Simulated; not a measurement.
Reactions of C2H5BOSi (`BO[SiH2]C#C`).

Gas-phase electronic energies from the program, PBE0-D4/def2-TZVP geometries. CCSD(T)/CBS adds triple-zeta CCSD(T) − MP2 to the extrapolated MP2 energy (def2 sets, frozen cores). This one scheme is used for every species. def2 core potentials past Kr. For Br, Ge, Zr outer-core shells are correlated without core-valence functions, which leaves a few kJ/mol of doubt a bond. Scalar relativity is left out up to krypton. One conformer a species, not always the lowest.

```csv
reaction,MP2/CBS(def2) (kJ/mol)
`BO[SiH2]C#C` + `NC[CH2][GeH3]` → `C#C[SiH2]CN` + `BO[CH2][GeH3]`,169
`BO[SiH2]C#C` + `[CH3][GeH3]` → `C#C[SiH2][GeH3]` + `BOC`,160
`BO[SiH2]C#C` + `[OH][Zr]([OH])([OH])[Br]` → `BO[SiH2]Br` + `C#[C][Zr]([OH])([OH])[OH]`,80
`BO[SiH2]C#C` + `C[SiH2]C#N` → `C#C[SiH2][SiH2]C` + `BOC#N`,253
`BO[SiH2]C#C` + `CC=N` → `C#C/N=C\C` + `BO[SiH3]`,83
`BO[SiH2]C#C` + `BC#C` → `BO[SiH2]B` + `C#CC#C`,120
`BO[SiH2]C#C` + `OCCO[SiH3]` → `C#C[SiH2]CO` + `BOCO[SiH3]`,147
`BO[SiH2]C#C` + `C[B](F)[GeH3]` → `C#C[SiH2]B(C)F` + `B[O][GeH3]`,80
`BO[SiH2]C#C` + `N=CO` → `BO[SiH3]` + `C#COC=N`,163
`BO[SiH2]C#C` + `CO[SiH](C)N` → `BO[SiH2]N` + `C#C[SiH](C)OC`,-11
```

Problem. Give the CCSD(T)/CBS values in the same order. (An estimate is asked.)

Solution. The program gave: 161, 149, 78, 241, 85, 118, 141, 77, 158, -10 kJ/mol.

Largest T1 diagnostic: 0.017, for `C#[C][Zr]([OH])([OH])[OH]`.

Wall times of runs on species here (6 to 14 atoms): PBE0-D4/def2-TZVP relaxation (30 runs), 6 to 89 s each on 2 to 4 threads, plus one NVIDIA H100 GPU for 2 of the runs; PBE0-D4/def2-TZVP vibrational analysis (22 runs), 23 s to 3.2 min each on 2 to 4 threads, plus one NVIDIA H100 GPU for one of the runs. They ran on various AMD EPYC, Arm Neoverse and Intel Xeon processors (where recorded). Some hosts and some GPUs were shared, and the program was a development build.
